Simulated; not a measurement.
The same ligand exchange along the group B, Al, In.

Computed with an electronic-structure code on PBE0-D4/def2-TZVP structures; ΔE is electronic, products minus reactants. CCSD(T)/CBS adds triple-zeta CCSD(T) − MP2 to the extrapolated MP2 energy (def2 sets, frozen cores). Functionals use def2-TZVPP. def2 core potentials past Kr. For In, Se outer-core shells are correlated without core-valence functions, which leaves a few kJ/mol of doubt a bond. Scalar relativity is left out up to krypton. Each species was taken in one conformer, which may not be the lowest.

```csv
reaction,CCSD/CBS(def2) (kJ/mol),PBE-D4 (kJ/mol),CCSD(T)/def2-SVP (kJ/mol)
`CB([SiH3])Cl` + `C#C[SeH]` → `C#C[Se][SiH3]` + `CBCl`,-85,-74,-72
`[CH3][Al]([SiH3])[Cl]` + `C#C[SeH]` → `C#C[Se][SiH3]` + `[CH3][AlH][Cl]`,-57,-44,-47
`[CH3][In]([SiH3])[Cl]` + `C#C[SeH]` → `C#C[Se][SiH3]` + `[CH3][InH][Cl]`,-29,-22,-16
```

Q: Give the CCSD(T)/CBS values in the same order. (An estimate is asked.)

A: The calculation gave: -85, -57, -29 kJ/mol.

Largest T1 diagnostic: 0.012, for `[CH3][In]([SiH3])[Cl]`.

Wall-clock times of runs on species here (5 to 10 atoms): CCSD(T)/def2-SVP single point (8 runs), 1.1 to 5.5 s each; PBE0-D4/def2-TZVP vibrational analysis (8 runs), 39 s to 7.9 min each. They ran on 2 to 4 threads of AMD EPYC 7B13 or Arm Neoverse V2 (where recorded). Some hosts were shared, so the times are rough. The program was a development build.
